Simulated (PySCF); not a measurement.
Spectrum to structure. Method used: PySCF 2.14.0, density-fitted response routines, TDDFT CAM-B3LYP/def2-SVPD, vertical, gas phase, core orbitals frozen in the response. Geometries: GFN2-xTB, one conformer each.

```
state  E (eV)  λ (nm)       f
   S1    5.25   236.1   0.024
   S2    5.68   218.1  0.0029
   S3    6.08   204.0   0.020
   S4    6.43   192.8  0.0065
   S5    6.47   191.7   0.010
   S6    6.68   185.7   0.038
   S7    6.75   183.7   0.052
   S8    6.83   181.5   0.033
```

Triplets computed (Tamm–Dancoff): 4.27, 5.21, 5.46 eV.

Orbital energies (eV): HOMO-3 -10.34, HOMO-2 -9.31, HOMO-1 -9.09, HOMO -7.59, LUMO 0.79, LUMO+1 1.04, LUMO+2 1.29.

Question: Which candidate is it? All have the formula C4H11NSi2.
A. `[H]/N=C/C(C)=C\[SiH2][SiH3]`
B. `[SiH2]1[SiH2][C@@H](NC)C=C1`
C. `C=C/C=C\N([SiH3])[SiH3]`
D. `CCC[SiH2][SiH2]C#N`
E. `[SiH3]N([SiH3])[C@]12C[C@H]1C2`

Answer: B. Its S1 lies at 5.25 eV; the nearest of the others has S1 at 4.93 eV. S1 is HOMO→LUMO (93%). Löwdin shares by element: HOMO nitrogen 48%, carbon 18% or more, silicon 7% or more (atoms not listed hold the other 28%); LUMO carbon 51% or more, silicon 18% (atoms not listed hold the other 31%). At the same level the other candidates give, for their lowest levels:
- `[SiH3]N([SiH3])[C@]12C[C@H]1C2`: 5.83 eV (f 0.003); 6.37 eV (f 0.007); 6.65 eV (f 0.006); 6.87 eV (f 0.049); 6.92 eV (f 0.009); T1 5.64 eV; HOMO -7.71, LUMO 1.06 eV
- `C=C/C=C\N([SiH3])[SiH3]`: 4.93 eV (f 0.529); 5.39 eV (f 0.006); 6.08 eV (f 0.028); 6.23 eV (f 0.003); 6.36 eV (f 0.007); T1 2.96 eV; HOMO -7.17, LUMO 0.30 eV
- `CCC[SiH2][SiH2]C#N`: 6.99 eV (f 0.009); 7.08 eV (f 0.040); 7.34 eV (f 0.016); 7.53 eV (f 0.037); 7.59 eV (f 0.095); T1 5.90 eV; HOMO -9.83, LUMO 0.43 eV
- `[H]/N=C/C(C)=C\[SiH2][SiH3]`: 4.15 eV (f 0.001); 5.22 eV (f 0.156); 5.62 eV (f 0.000); 6.31 eV (f 0.005); 6.62 eV (f 0.032); T1 3.17 eV; HOMO -8.29, LUMO -0.65 eV

Without π bonds the low states are Rydberg-like; a valence basis with one diffuse set may place them up to an eV too high.

Cost: 5 timed runs behind this (TDDFT CAM-B3LYP/def2-SVPD; inputs of 18 atoms) took 42 s to 2 min of wall time each (median 69 s), on one thread of Arm Neoverse N1 or Arm Neoverse V1 (where recorded). Some hosts were shared with other jobs.
